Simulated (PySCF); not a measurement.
Positional isomers: n-butane trifluoromethyl+silyl. Gas-phase values, no solvent. One relaxed conformer stands for each flexible species; it need not be the lowest. Strings in code marks are SMILES.

The numbers are results of M06-2X/def2-TZVP // B3LYP-D3(BJ)/def2-SVP (PySCF), not measurements. Excitations are Tamm–Dancoff values on a coarser integration grid. The basis has no diffuse functions, so Rydberg states are missing or too high.

```tsv
species	S1–T1 gap (TDA) (eV)	brightest of the four lowest singlets (TDA) (eV)	T1 excitation (TDA) (eV)	S1 oscillator strength
`[SiH3]CC[C@H](C)C(F)(F)F` (C–C–C–C torsion -64°, C–C–C–Si torsion -177°)	0.57	8.32	7.75	0.136
`CC[C@@](C)([SiH3])C(F)(F)F` (C–C–C–Si torsion 56°)	0.76	8.76	7.75	0.061
`FC(F)([C@@H](CC)C[SiH3])F` (C–C–C–C torsion 173°, C–C–C–Si torsion -63°)	0.68	8.67	7.99	0.123
`CC[C@@H]([SiH3])CC(F)(F)F` (C–C–C–Si torsion -63°, Si–C–C–C torsion -64°)	0.57	–	7.66	0.034
```
